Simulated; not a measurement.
Relaxing a trial structure of CH3AlInN

The starting geometry of this gas-phase singlet was optimised with GFN2-xTB.

```xyz
7

C     1.4928    0.5049    1.5105
Al   -0.2913    0.8502    0.5541
In    1.5250   -1.3687   -0.6827
N     2.3518   -0.2483    1.2796
H     0.3262    1.0556   -0.9490
H    -1.2002    1.9438    1.1546
H    -0.8077   -0.7049    0.5400
```

**Question.** Where would you expect an optimisation with B3LYP-D3(BJ)/def2-SVP to take it?

**Answer.** A bond breaks, giving a structure given below by its coordinates. Contacts that open: In3–N4 (2.41 → 3.10 Å).

The energy falls by 0.23 eV over 10 steps:

| step | E − E(last) (eV) |
| --- | --- |
| 1 | 0.228 |
| 2 | 0.121 |
| 3 | 0.083 |
| 4 | 0.044 |
| 5 | 0.026 |
| 6 | 0.003 |
| 7 | 0.001 |
| 8 | 0.000 |
| 9 | 0.000 |
| 10 | 0.000 |

Final geometry (Å):

| atom | x (Å) | y (Å) | z (Å) |
| --- | --- | --- | --- |
| C | 1.5127 | 0.4390 | 1.4480 |
| Al | -0.2572 | 0.8445 | 0.5749 |
| In | 1.2002 | -1.3217 | -0.8742 |
| N | 2.5456 | -0.0755 | 1.6288 |
| H | 0.3518 | 0.9381 | -0.9692 |
| H | -1.2223 | 1.9515 | 1.1472 |
| H | -0.7342 | -0.7433 | 0.4517 |

Frequencies at the end are all real (lowest 46 cm⁻¹). Atoms past krypton carry core potentials, without spin–orbit terms. Run with an electronic-structure code, 94 s on 1 thread of Intel(R) Xeon(R) Processor @ 2.50GHz (Skylake/Cascade Lake) (shared host).
